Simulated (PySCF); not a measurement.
Q: What does the PBE0-D3(BJ)/def2-SVP structure of In(NH3)Me3 (`[CH3][In]([CH3])([CH3])<-[NH3]`) look like in three dimensions?

A: 
```
atom  x, y, z in Å
In1   -0.0464   -0.0138   -0.4441
N2     0.2192    0.0637    1.9692
H3    -0.6805    0.1888    2.4317
H4     0.8210    0.8343    2.2571
H5     0.6305   -0.7969    2.3282
C6     2.0896   -0.0452   -0.9124
H7     2.2439   -0.0976   -2.0019
H8     2.5863   -0.9228   -0.4687
H9     2.5989    0.8624   -0.5516
C10   -1.1458    1.8695   -0.6114
H11   -1.3665    2.0930   -1.6673
H12   -0.5649    2.7160   -0.2118
H13   -2.1083    1.8245   -0.0775
C14   -1.1720   -1.8890   -0.4824
H15   -2.1171   -1.8028    0.0773
H16   -0.5891   -2.7210   -0.0562
H17   -1.4273   -2.1638   -1.5181
```

Orientation and origin are arbitrary. Atoms count from 1 in this order. All 3 C–In bonds measure 2.187 Å. In1 (indium bonded to 3 C and N) has angles from 95.8° to 119.1°. N2 (nitrogen bonded to In and 3 H) is tetrahedral (angles from 107.5° to 111.7°).

Bonds between heavy atoms (Å): In1–N2 2.429, In1–C6 2.187, In1–C10 2.187, In1–C14 2.187.

Method: PySCF 2.14.0, PBE0-D3(BJ)/def2-SVP geometry optimisation, gas phase, def2 core potentials past Kr.

Point group: near C3v, missed by 0.21 Å at most; the miss may be what the optimiser left on a soft mode (C3 holds within 0.08 Å). Stationary, but not proved a minimum.

Time: 5.2 min wall, 3.6 min CPU; peak memory 0.61 GiB. Hardware: one thread of an Intel Xeon at 2.50 GHz, on a shared host. This is the geometry optimisation.
